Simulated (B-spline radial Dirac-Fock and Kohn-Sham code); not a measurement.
Method: Dirac-Fock orbitals of the configuration average with a finite nucleus. Computed with a radial finite-basis atomic code.

Q: This computed X-ray form factor belongs to an atom or ion in its tabulated ground configuration. Which?

```csv
sin θ/λ (Å⁻¹),f₀
0.08,17.761
0.23,13.514
0.29,11.948
0.86,5.921
1.34,3.625
1.66,2.570
2.07,1.816
2.58,1.399
3.21,1.160
```

A: Ca⁺, with 19 electrons in [Ar] 4s1. f₀ tends to the number of electrons as s goes to zero, which the first rows give only roughly, and the rate of fall reflects the nuclear charge, 20.

Q: This computed X-ray form factor belongs to an atom or ion in its tabulated ground configuration. Which?

```
sin θ/λ (Å⁻¹)      f₀
         0.05  61.869
         0.45  52.742
          0.5  50.921
          0.6  47.118
            1  32.712
          1.1  29.789
          1.4  23.012
          1.8  17.740
            6   4.706
```

A: Rn²⁴⁺, with 62 electrons in [Kr] 4d10 4f14 5s2. f₀ tends to the number of electrons as s goes to zero, which the first rows give only roughly, and the rate of fall reflects the nuclear charge, 86.

Q: This computed X-ray form factor belongs to an atom or ion in its tabulated ground configuration. Which?

```tsv
sin θ/λ (Å⁻¹)	f₀
0.06	29.966
0.08	29.939
0.09	29.923
0.11	29.884
0.13	29.839
0.17	29.725
0.24	29.457
0.29	29.214
1.8	14.523
```

A: Yb⁴⁰⁺, with 30 electrons in [Ar] 3d10 4s2. f₀ tends to the number of electrons as s goes to zero, which the first rows give only roughly, and the rate of fall reflects the nuclear charge, 70.
